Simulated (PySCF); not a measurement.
Gas-phase reaction: 4 C3H4 (allene) + 4 H2O → C6H5OH (phenol) + 3 CH3OCH3

Method: PySCF energies plus ideal-gas RRHO corrections (1 bar). The comparison is the NASA 1993 polynomial table, which mixes measured and estimated data. † marks an energy on the PBE0/def2-TZVP geometry and frequencies; other levels use their own. MP2 and CCSD(T) freeze the core. All species are closed-shell singlets. MP2 isn't extrapolated to the basis-set limit; its ΔH°(298 K) is -603.9 kJ in def2-SVP and -496.2 kJ in def2-TZVPP. CCSD(T) isn't extrapolated to the basis-set limit. The harmonic model lacks anharmonicity and excited electronic states, which grow with temperature; levels with a mode under 35 cm⁻¹ are left out. Internal rotation in C6H5OH (phenol), CH3OCH3 is treated as a harmonic vibration of one conformer, which makes the entropy rough. The table's entry may be an old estimate for C6H5OH (phenol) (not checked at source).

| level | ΔH°(298 K), kJ | minus table | ΔG°(1600 K), kJ |
|---|---|---|---|
| table | -445.1 | - | 566.2 |
| CCSD(T)/def2-SVP† | -555.3 | -110.2 | 463.6 |
| MP2/def2-SVP† | -603.9 | -158.8 | 415.0 |
| MP2/def2-TZVPP† | -496.2 | -51.1 | 522.7 |
| PBE/def2-SVP | -630.2 | -185.1 | 400.2 |
| PBE/def2-TZVP† | -474.5 | -29.4 | 544.3 |
| PBE0/def2-SVP† | -662.7 | -217.6 | 356.2 |
| r2SCAN/def2-TZVP† | -509.3 | -64.2 | 509.6 |
| ωB97M-V/def2-TZVP† | -494.1 | -49.0 | 524.8 |
